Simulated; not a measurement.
Spin polarisation of the 5f5 shell in the plutonium ion Pu3+. Start: [Rn] 5f(up 2.5, down 2.5); electrons of 5f are moved from spin down to spin up, other shells keep equal spins. Calculated with a radial shooting solver on a logarithmic mesh with Libxc functionals: non-relativistic Kohn-Sham, r2SCAN, spin-polarised, spherical densities, point nucleus; meta-GGA in the generalised Kohn-Sham scheme.

moment (Bohr magnetons)  E - E(0) (eV)  e(5f up) (eV)  e(5f down) (eV)  6p down minus up (eV)  6s down minus up (eV)  5d down minus up (eV)
0                                0.000        -34.611          -34.611                 0.000                  0.000                  0.000
1                               -0.216        -35.030          -34.164                  0.389                  0.508                  0.879
2                               -0.866        -35.419          -33.686                  0.780                  1.018                  1.757
3                               -1.949        -35.779          -33.179                  1.175                  1.531                  2.636
4                               -3.466        -36.110          -32.640                  1.576                  2.050                  3.514
5                               -5.419        -36.412          -32.071                  1.987                  2.579                  4.393

At moment 5 the spin-polarisation energy is -5.419 eV and the 5f exchange splitting 4.341 eV, that is 0.868 eV per Bohr magneton; E = -I m^2/4 would give I = 0.867 eV.

Time and hardware: 6 timed runs behind this needed 0.23 to 0.24 s of wall time each (median 0.24 s), on one thread (processor not recorded).
